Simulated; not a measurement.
Reactions of C₂H₇BBrNO (`CN(C)B(O)Br`).

Computed with an electronic-structure code on PBE0-D4/def2-TZVP structures; ΔE is electronic, products minus reactants. CCSD(T)/CBS adds triple-zeta CCSD(T) − MP2 to the extrapolated MP2 energy (def2 sets, frozen cores). This one scheme is used for every species. DFT in def2-TZVPP. For Br, Mg outer-core shells are correlated without core-valence functions, which leaves a few kJ/mol of doubt a bond. Scalar relativity is left out up to krypton. One conformer a species, not always the lowest.

```json
{"reaction": "`CN(C)B(O)Br` + `BB` → `BB(O)Br` + `BN(C)C`", "B2PLYP (kJ/mol)": "-38", "MP2/CBS(def2) (kJ/mol)": "-34", "CCSD/CBS(def2) (kJ/mol)": "-32", "CCSD(T)/CBS(def2) (kJ/mol)": "-35"}
{"reaction": "`CN(C)B(O)Br` + `C[SiH](C)O[SiH3]` → `OB(Br)O[SiH3]` + `CN(C)[SiH](C)C`", "B2PLYP (kJ/mol)": "62", "MP2/CBS(def2) (kJ/mol)": "63", "CCSD/CBS(def2) (kJ/mol)": "63", "CCSD(T)/CBS(def2) (kJ/mol)": "61"}
{"reaction": "`CN(C)B(O)Br` + BH₃ → `BB(O)Br` + `CNC`", "B2PLYP (kJ/mol)": "124", "MP2/CBS(def2) (kJ/mol)": "138", "CCSD/CBS(def2) (kJ/mol)": "128", "CCSD(T)/CBS(def2) (kJ/mol)": "129"}
{"reaction": "`CN(C)B(O)Br` + `F[Si]Cl` → `CN(C)B(O)F` + `Cl[Si]Br`", "B2PLYP (kJ/mol)": "-2", "MP2/CBS(def2) (kJ/mol)": "8", "CCSD/CBS(def2) (kJ/mol)": "1", "CCSD(T)/CBS(def2) (kJ/mol)": "3"}
{"reaction": "`CN(C)B(O)Br` + `[F][Mg][SH]` → `OB(F)Br` + `C[N](C)[Mg][SH]`", "B2PLYP (kJ/mol)": "116", "MP2/CBS(def2) (kJ/mol)": "128", "CCSD/CBS(def2) (kJ/mol)": "121", "CCSD(T)/CBS(def2) (kJ/mol)": "121"}
{"reaction": "`CN(C)B(O)Br` + `CC[Si]Cl` → `CCB(O)Br` + `CN(C)[Si]Cl`", "B2PLYP (kJ/mol)": "-21", "MP2/CBS(def2) (kJ/mol)": "-22", "CCSD/CBS(def2) (kJ/mol)": "-17", "CCSD(T)/CBS(def2) (kJ/mol)": "-19"}
```

Largest T1 diagnostic: 0.014, for `F[Si]Cl`.

Wall times of runs on species here (3 to 19 atoms): PBE0-D4/def2-TZVPP single point (18 runs), 0.45 to 15 s each on 2 to 4 threads, plus one NVIDIA H100 GPU for 4 of the runs; PBE0-D4/def2-TZVP vibrational analysis (15 runs), 3.5 s to 5 min each on 2 to 4 threads, plus one NVIDIA H100 GPU for 2 of the runs. They ran on various AMD EPYC and Arm Neoverse processors (where recorded). Some hosts and some GPUs were shared with other jobs. The program was a development build.
